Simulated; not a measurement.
Computed with an electronic-structure code on PBE0-D4/def2-TZVP structures; ΔE is electronic, products minus reactants. CCSD(T)/CBS adds triple-zeta CCSD(T) − MP2 to the extrapolated MP2 energy (def2 sets, frozen cores). Functionals use def2-TZVPP. One conformer a species, not always the lowest.

`C[N]1B[SiH2][AlH]1` + `O[SiH2][AlH2]` → `CO[SiH2][AlH2]` + `B1[NH][AlH][SiH2]1`  (substitution at a C–N bond)

```csv
level,ΔE (kcal/mol)
BHLYP,3.5
HF/def2-SVP,1.5
CCSD/def2-TZVPP,4.7
HF/def2-QZVPP,2.1
```

(1) What does CCSD(T)/CBS give? (An estimate is asked.)

Largest T1 diagnostic among the species: 0.015.

Answers

(1) Computed: +5.4 kcal/mol. The listed levels differ from it by -1.9, -3.9, -0.7, -3.3 kcal/mol.

At CCSD(T), def2-SVP lies −1.5 kcal/mol from the extrapolated value and def2-TZVPP −0.3 kcal/mol. In def2-TZVPP, CCSD(T) changes the Hartree–Fock value by +3.0 kcal/mol (the triples alone add +0.4 kcal/mol) and MP2 changes it by +4.1 kcal/mol.

CCSD(T)/CBS has its own doubt, a few kJ/mol and more with outer-core shells, so smaller differences from it don't rank the levels.

Wall times of runs on species here (8 to 12 atoms): CCSD(T)/def2-SVP single point (4 runs), 1.5 to 4.5 s each; PBE0-D4/def2-TZVP vibrational analysis (4 runs), 75 s to 3.5 min each. They ran on 2 to 4 threads of various Arm Neoverse and Intel Xeon processors. The hosts were shared, so the times are rough. The program was a development build.
